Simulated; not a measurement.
Species: HBCl, SMILES `[BH-]Cl` (charge -1, multiplicity 3).

Q: Give a relaxed geometry from PBE-D3(BJ)/def2-SVPD.

A: The relaxed triplet is bent.
Z-matrix (Å, degrees):
```
B
H 1 1.2248
Cl 1 1.8803 2 119.08
```
